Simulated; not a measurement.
Numerical settings for neutral bohrium, [Rn] 5f14 6d5 7s2. Method: scalar-relativistic Kohn-Sham, LDA (Slater exchange, Perdew-Wang correlation), spin-polarised, spherical densities, finite nucleus; open shells are filled with parallel spins first (spin-orbit coupling, left out, can overturn this in heavy ions); Fermi nuclear charge, rms radius 5.97 fm (estimated from 0.836 A^(1/3) + 0.57 fm); computed with a radial shooting solver on a logarithmic mesh with Libxc functionals. The defaults (mesh step 0.008 in ln r, mesh end at 40 bohr or more with all orbitals vanishing there, Anderson mixing 0.5 over 9 steps, residual threshold near 1e-9 with the energy settled to 1e-9 hartree or 1e-11 of itself, here a cap of 87 iterations) give E = -41460.342 hartree and 6d at -5.418 eV in 14 iterations. Run on one thread of a shared host, so times are rough (Arm Neoverse N1): 0.47 s of CPU time, 0.47 s wall, 14 iterations on 2440 mesh points. Changes against that run (0 stands for a change within the tolerance of the run):

[
 {"setting": "mesh step in ln r 0.12", "iterations": "2", "converged": "no", "E (mhartree)": "diverged", "e(6d) (meV)": "-", "CPU (s)": "0.01"},
 {"setting": "mesh step in ln r 0.012", "iterations": "14", "converged": "yes", "E (mhartree)": "0", "e(6d) (meV)": "0", "CPU (s)": "0.32"},
 {"setting": "mesh step in ln r 0.003", "iterations": "14", "converged": "yes", "E (mhartree)": "0", "e(6d) (meV)": "0", "CPU (s)": "1.2"},
 {"setting": "mesh end (bohr) 3", "iterations": "14", "converged": "level above zero", "E (mhartree)": "+2.96e+03", "e(6d) (meV)": "+2.06e+04", "CPU (s)": "0.37"},
 {"setting": "mesh end (bohr) 12", "iterations": "14", "converged": "yes", "E (mhartree)": "+0.0113", "e(6d) (meV)": "+1.25", "CPU (s)": "0.44"},
 {"setting": "residual threshold 1e-05", "iterations": "11", "converged": "yes", "E (mhartree)": "0", "e(6d) (meV)": "-0.0839", "CPU (s)": "0.4"},
 {"setting": "residual threshold 0.001", "iterations": "10", "converged": "yes", "E (mhartree)": "0", "e(6d) (meV)": "-1.14", "CPU (s)": "0.38"},
 {"setting": "mixing 1.5", "iterations": "15", "converged": "yes", "E (mhartree)": "0", "e(6d) (meV)": "0", "CPU (s)": "0.5"},
 {"setting": "linear mixing, mixing 1", "iterations": "87", "converged": "no", "E (mhartree)": "+3.28e+05", "e(6d) (meV)": "-9.05e+05", "CPU (s)": "7.4"},
 {"setting": "linear mixing, mixing 0.05", "iterations": "87", "converged": "no", "E (mhartree)": "-60.8", "e(6d) (meV)": "-19.6", "CPU (s)": "2.5"},
 {"setting": "mixing history 3", "iterations": "17", "converged": "yes", "E (mhartree)": "0", "e(6d) (meV)": "0", "CPU (s)": "0.52"},
 {"setting": "iteration cap 3", "iterations": "3", "converged": "no", "E (mhartree)": "-1.03e+03", "e(6d) (meV)": "-146", "CPU (s)": "0.14"}
]

Settled on a wrong energy, with an occupied level pushed above zero by the early mesh end: mesh end (bohr) 3 (+2.96 hartree). Apart from these: no run marked as converged misses the energy by more than 1 mhartree. A mesh that ends early acts as a hard wall.
